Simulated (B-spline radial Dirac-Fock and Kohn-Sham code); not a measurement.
**Magnetic form factor of the 5f shell of Am**

System: the Am atom in the configuration [Rn] 5f9 (an excited configuration).

Input of the calculation (task.json; shells as n, l, electrons):

```json
{"items": [{
  "Z": 95,
  "q": 0,
  "cfg": [[1, 0, 2], [2, 0, 2], [2, 1, 6], [3, 0, 2], [3, 1, 6], [3, 2, 10], [4, 0, 2], [4, 1, 6], [4, 2, 10], [4, 3, 14], [5, 0, 2], [5, 1, 6], [5, 2, 10], [5, 3, 9], [6, 0, 2], [6, 1, 6]],
  "A": 243,
  "rrms": 5.9048,
  "do": ["scatter"],
  "s": [0.0, 0.05, 0.1, 0.15, 0.2, 0.25, 0.3, 0.35, 0.4, 0.45, 0.5, 0.6, 0.7, 0.8, 0.9, 1.0, 1.1, 1.2, 1.4, 1.6, 1.8, 2.0, 2.5, 3.0, 3.5, 4.0, 5.0, 6.0],
  "pz": [0, 0.1, 0.14, 0.18, 0.25, 0.34, 0.46, 0.63, 0.85, 1.2, 1.6, 2.1, 2.9, 3.9, 5.3, 7.2, 9.8, 13.0, 18.0, 24.0, 33.0],
  "hv_scatter": [1000, 5000, 8047.8, 17479.3, 20000, 50000, 200000, 500000]
}]}
```

Run with: `python xray_run.py task.json out`

Calculated with a radial atomic solver, using configuration-average Dirac-Fock orbitals. ⟨j_K⟩ is the integral of the 5f radial density with the spherical Bessel function j_K(4πsr), s = sin θ/λ.

Hund's rules give S = 5/2, L = 5, J = 15/2 for 5f9, so g = 1.333, and the dipole approximation is F = ⟨j0⟩ + C₂⟨j2⟩ with C₂ = (2 − g)/g = 0.500.

```tsv
s (Å⁻¹)	⟨j0⟩	⟨j2⟩	⟨j4⟩	⟨j6⟩	F (dipole)
0	1.0000	0.0000	0.0000	0.0000	1.0000
0.05	0.9038	0.0327	0.0035	0.0006	0.9201
0.1	0.7586	0.0730	0.0102	0.0033	0.7951
0.15	0.6068	0.1130	0.0176	0.0054	0.6633
0.2	0.4629	0.1454	0.0276	0.0078	0.5355
0.25	0.3368	0.1667	0.0392	0.0112	0.4201
0.3	0.2326	0.1766	0.0511	0.0154	0.3208
0.35	0.1506	0.1765	0.0622	0.0202	0.2389
0.4	0.0890	0.1687	0.0716	0.0253	0.1734
0.45	0.0450	0.1553	0.0789	0.0305	0.1227
0.5	0.0153	0.1385	0.0838	0.0356	0.0845
0.6	-0.0133	0.1012	0.0867	0.0443	0.0373
0.7	-0.0172	0.0664	0.0819	0.0503	0.0159
0.8	-0.0103	0.0386	0.0720	0.0530	0.0090
0.9	-0.0006	0.0188	0.0595	0.0528	0.0088
1	0.0080	0.0064	0.0465	0.0500	0.0112
1.1	0.0140	-0.0003	0.0345	0.0455	0.0138
1.2	0.0172	-0.0030	0.0241	0.0400	0.0157
1.4	0.0171	-0.0017	0.0094	0.0279	0.0163
1.6	0.0127	0.0026	0.0018	0.0172	0.0140
```

Radial moments of the shell: ⟨r²⟩ = 7.806, ⟨r⁴⟩ = 813.0, ⟨r⁶⟩ = 219600 in powers of bohr.
